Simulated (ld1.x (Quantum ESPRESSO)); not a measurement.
**PBE ultrasoft dataset for bromine (Br), fully relativistic all-electron reference.**

ld1.x (Quantum ESPRESSO) 7.5 input, shortened:

```
&input
   title='Br', zed=35., rel=2, dft='PBE', iswitch=3,
   config='[Ar] 3d10 4s2 4p5', rel_dist='average'
 /
 &inputp
   pseudotype=3, tm=.true., lloc=-1, rcloc=1.20,
   nlcc=.true., new_core_ps=.true., rcore=0.80,
   which_augfun='PSQ', rmatch_augfun=0.85
 /
6
4S  1  0   2.00   0.00  1.30  1.60  0.0
4S  1  0   0.00   0.65  1.30  1.60  0.0
4P  2  1   5.00   0.00  0.95  1.30  0.0
4P  2  1   0.00   3.95  0.95  1.30  0.0
3D  3  2  10.00   0.00  0.95  1.15  0.0
3D  3  2   0.00  -4.35  0.95  1.15  0.0
 &test
   configts(1)='3d10 4s2 4p5'
 /
```

Open shells are filled in proportion to 2j + 1 (rel_dist='average').

**Question.** Does this generation succeed?

**Answer.** No. ld1.x (Quantum ESPRESSO) 7.5 stopped with "compute_chi: chi too large beyond r_c": the function χ = (ε − T − V_loc)φ does not vanish beyond the cutoff radius.

Run time: the calculation behind this lasted 0.16 s of wall time on one thread (processor not recorded).
